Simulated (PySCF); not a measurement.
Compound: C6H10Se.
Bonds: C1–C2, C2–C3 (double), C3–C4, C4–C5, C5–C6, C6–Se7, C2–Se7. Hydrogens: H8, H9, H10 on C1; H11 on C3; H12, H13 on C4; H14, H15 on C5; H16, H17 on C6.

A PySCF run (density fitting, gas phase, GFN2-xTB geometry) gave HOMO -4.64 eV, LUMO -0.40 eV, dipole 1.34 D and E = -2636.916 Eh.

Task: Which of these levels was it?
A. PBE0/6-31G*
B. PBE0/def2-SVPD
C. PBE0/pcSseg-1
D. B97-D/pcseg-1

Result: D. It is B97-D/pcseg-1. All candidates on this geometry:

```csv
level and settings,kind,basis functions,SCF cycles,E (Eh),HOMO (eV),LUMO (eV),dipole (D)
"B97-D/pcseg-1, damping 0.2 at the start, DIIS from the seventh cycle",GGA,161,19,-2636.9159,-4.64,-0.40,1.34
PBE0/def2-SVPD,global hybrid,241,12,-2635.1848,-5.77,0.13,1.55
PBE0/pcSseg-1,global hybrid,193,12,-2635.3427,-5.75,0.41,1.44
"PBE0/6-31G*, energy threshold 1e-11 Eh",global hybrid,136,12,-2635.3284,-5.57,0.71,1.60
```

The nearest other candidate, by the summed differences of HOMO and LUMO, is PBE0/def2-SVPD: its HOMO differs by -1.13 eV and its LUMO by +0.53 eV. B97-D ran without the empirical dispersion term, which would shift the total energy alone. Cycle counts include a coarse-grid stage where the run had one. All basis functions are spherical, in the Pople sets too.

Wall times with 17 atoms in the input: PBE0/6-31G* indirect spin-spin coupling, 50 s; PBE0/pcSseg-1 NMR shielding, 52 s; TDDFT PBE0/def2-SVPD, 81 s; TDDFT B97-D/pcseg-1, 1.7 min. They ran on one thread of Arm Neoverse N1. The times give a sense of scale, and aren't a controlled comparison. The hosts were shared, so the times are rough.
